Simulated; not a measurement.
Ligand exchange: SnH3Br + C2ClF5 → SnH3Cl + C2BrF5

Species: SnH3Br `[Br][SnH3]`, singlet; C2ClF5 (chloropentafluoroethane) `FC(F)(F)C(F)(F)Cl`, singlet; SnH3Cl `[Cl][SnH3]`, singlet; C2BrF5 (bromopentafluoroethane) `FC(F)(F)C(F)(F)Br`, singlet. The partners trade Br for Cl: Sn–Br and C–Cl bonds give way to Sn–Cl and C–Br.

Shapes, held fixed at every level: PBE0-D4/def2-TZVP. Programs: an electronic-structure code. The zero-point and thermal change to 298 K, harmonic and unscaled (PBE0-D4/def2-TZVP), is -0.5 kJ/mol.

```
                level                    kind  ΔH(298 K) (kJ/mol) core time (sum over the molecules)
        HF/def2-TZVPP            Hartree–Fock               +22.9                                  –
     SPW92/def2-TZVPP                     LDA               +17.4                               12 s
    PBE-D4/def2-TZVPP                     GGA               +13.7                               23 s
 r2SCAN-D4/def2-TZVPP                meta-GGA               +15.3                               47 s
r2SCAN0-D4/def2-TZVPP           global hybrid               +18.4                               49 s
   wB97X-V/def2-TZVPP  range-separated hybrid               +16.2                               73 s
    B2PLYP/def2-TZVPP           double hybrid               +14.9                               59 s
       MP2/def2-TZVPP     perturbation theory               +13.6                                  –
```

MP2/def2-TZVPP gives ΔH(298 K) = +13.6 kJ/mol; the levels span +13.6 to +22.9. The median of the levels is +15.7. No measured value is set beside it here. For atoms past krypton def2 sets carry core potentials with scalar relativity. Relativity is left out for Br. Outer-core shells of Br, Sn are correlated in most correlated rows, in sets that cover them unevenly. Core time is wall time times threads, on shared x86 and Arm servers, and rough.

Timing: 32 timed runs behind this (inputs of 5 to 8 atoms) needed 0.55 s to 2 min of wall time each (median 6 s), on 2 threads of AMD EPYC 7R13 (where recorded), plus one NVIDIA H100 GPU for 3 of the runs. Among them: PBE-D4/def2-TZVPP single point (4 runs), 1.1 to 4.4 s each on 2 threads; PBE0-D4/def2-TZVP vibrational analysis (4 runs), 15 s to 2 min each on 2 threads, plus one NVIDIA H100 GPU for 2 of the runs. The times give a sense of scale, and aren't a controlled comparison. Some hosts and some GPUs were shared, and the program was a development build.
